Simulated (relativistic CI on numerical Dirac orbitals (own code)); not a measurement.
**Electric-dipole lines of Pa30+**

These numbers are calculated, not measured: Dirac-Coulomb-Breit CI, separate exchange-only KLI orbitals for each configuration, model QED (radiative potential, 1s self-energy scaled to tabulated hydrogen-like ionisation energies), unscaled Slater integrals (own radial code, finite nucleus).

Configuration list (outside the closed core [Kr]): 4d10 4f14 5s, 4d10 4f14 5p, 4d10 4f13 5s2, 4d10 4f14 5d, 4d10 4f14 5f, 4d10 4f13 5s 5p, 4d10 4f14 5g, 4d10 4f13 5s 5d, 4d10 4f14 6s, 4d10 4f14 6p, 4d9 4f14 5s2, 4d10 4f13 5s 5f, 4d10 4f14 6d, 4d10 4f13 5s 6s, 4d9 4f14 5s 5p, 4d10 4f13 5s 6p, 4d10 4f14 6f, 4d10 4f14 7s. Double excitations out of closed p, d and f shells are left out; levels of such configurations are missing from the list, as are those of other unlisted configurations, and high levels can miss mixing partners.

```
λ vac (nm)                          Lower                          Upper   A (s⁻¹)  E lower (eV)  E upper (eV)
    3.5202      4d10 4f13 5s2 2F°_7/2 [4]       4d9 4f14 5s2 2D_5/2 [78]  3.28e+12       138.440       490.649
    3.5286     4d10 4f13 5s 5p 4D_7/2 [6]   4d9 4f14 5s 5p 4P°_5/2 [131]  3.37e+12       196.066       547.437
    3.5483     4d10 4f13 5s 5p 2G_9/2 [8]  4d10 4f13 5s 6s 4F°_7/2 [132]  2.14e+12       201.192       550.611
    6.9474     4d10 4f13 5s 5p 4D_7/2 [6]   4d10 4f13 5s 5d 4F°_7/2 [35]  5.38e+11       196.066       374.528
    6.9836     4d10 4f13 5s 5p 4D_7/2 [6]   4d10 4f13 5s 5d 2H°_9/2 [33]  4.43e+11       196.066       373.602
    7.0227    4d10 4f13 5s 5p 4G_5/2 [10]   4d10 4f13 5s 5d 4H°_7/2 [42]  6.25e+11       206.834       383.382
    7.1339    4d10 4f13 5s 5p 2G_7/2 [11]   4d10 4f13 5s 5d 2H°_9/2 [48]  7.13e+11       211.955       385.750
    7.1378     4d10 4f13 5s 5p 2G_9/2 [8]  4d10 4f13 5s 5d 4H°_11/2 [36]  7.62e+11       201.192       374.893
    7.2402       4d10 4f14 5p 2P°_1/2 [2]       4d10 4f14 5d 2D_3/2 [14]  7.57e+11        66.214       237.459
    8.8253      4d10 4f13 5s2 2F°_7/2 [4]    4d10 4f13 5s 5p 2F_7/2 [28]  5.93e+11       138.440       278.927
    8.8300      4d10 4f13 5s2 2F°_5/2 [5]    4d10 4f13 5s 5p 2F_5/2 [31]  6.00e+11       148.966       289.378
    8.9455  4d10 4f13 5s 5d 4H°_11/2 [36]   4d10 4f13 5s 5f 4I_13/2 [83]  5.72e+11       374.893       513.492
    8.9481      4d10 4f13 5s2 2F°_7/2 [4]    4d10 4f13 5s 5p 2G_9/2 [25]  4.29e+11       138.440       276.999
    8.9548      4d10 4f13 5s2 2F°_5/2 [5]    4d10 4f13 5s 5p 2G_7/2 [30]  5.56e+11       148.966       287.421
    9.0231      4d10 4f13 5s2 2F°_7/2 [4]    4d10 4f13 5s 5p 2D_5/2 [24]  4.25e+11       138.440       275.848
    9.2569        4d10 4f14 5s 2S_1/2 [1]       4d10 4f14 5p 2P°_3/2 [3]  3.43e+11         0.000       133.937
    9.5148  4d10 4f13 5s 5d 4H°_13/2 [45]   4d10 4f13 5s 5f 4I_15/2 [87]  5.41e+11       384.923       515.230
    9.6302       4d10 4f14 5d 2D_5/2 [15]      4d10 4f14 5f 2F°_7/2 [41]  5.03e+11       250.003       378.748
    10.254   4d10 4f13 5s 5p 4G_11/2 [16]  4d10 4f13 5s 5d 4H°_13/2 [45]  3.65e+11       264.007       384.923
    10.682       4d10 4f14 5p 2P°_3/2 [3]       4d10 4f14 5d 2D_5/2 [15]  3.27e+11       133.937       250.003
```

Terms are leading LS components. Brackets give the number of a level in order of energy, since labels repeat. The list gives strong lines, with weight on those to low levels, without lines whose two gauges differ by over a factor of 2.5. Levels whose partners in the same complex of configurations lie outside the list can be far off, and so can their lines. Rates are taken at the computed energies, electric ones in the length gauge.

At this charge energies of transitions that change n are usually good to better than 1 %, and those within a shell (Δn = 0) to a few per cent.

LS names give the leading component of a level, which can be under half, so a name can repeat, a term be missing and a line seem to break the LS rules.

Time and hardware: the calculation behind this took 1.4 s (wall time) on one thread of Arm Neoverse V1. The host was shared with other jobs, which can slow a run.
